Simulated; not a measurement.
Reactions of C2H4SSi (`[SiH3]C#CS`).

Isolated molecules relaxed with PBE0-D4/def2-TZVP; ΔE leaves out vibrations. CCSD(T)/CBS adds triple-zeta CCSD(T) − MP2 to the extrapolated MP2 energy (def2 sets, frozen cores). This one scheme is used for every species. Elements past krypton have def2 core potentials. For Ge, Te outer-core shells are correlated without core-valence functions, which leaves a few kJ/mol of doubt a bond. Scalar relativity is left out up to krypton. Each species was taken in one conformer, which may not be the lowest.

Q: Order these by ΔE at CCSD(T)/CBS, lowest first. (An estimate is asked.)
A. `[SiH3]C#CS` + H₂Te → `SC#C[TeH]` + SiH₄
B. `[SiH3]C#CS` + `C[SiH](O)O` → `C[SiH](O)O[SiH3]` + `C#CS`
C. `[SiH3]C#CS` + `OBOCF` → `FCOBO[SiH3]` + `C#CS`
D. `[SiH3]C#CS` + `[NH2][AlH2]` → `[AlH2][NH]C#C[SiH3]` + H₂S
E. `[SiH3]C#CS` + NH₃ → `NC#C[SiH3]` + H₂S
F. `[SiH3]C#CS` + `[OH][GeH2][SiH3]` → `[OH][GeH2][SiH2][SiH3]` + `C#CS`

A: B (-63.3 kJ/mol), C (-45.3 kJ/mol), D (+3.6 kJ/mol), E (+15.8 kJ/mol), F (+31.8 kJ/mol), A (+55.3 kJ/mol).

Largest T1 diagnostic: 0.014, for `[AlH2][NH]C#C[SiH3]`.

Wall times of runs on species here: PBE0-D4/def2-TZVP vibrational analysis (15 runs), 1.5 s to 3.4 min each. They ran on 2 to 4 threads of various AMD EPYC and Arm Neoverse processors (where recorded). Some shared hosts; development build.
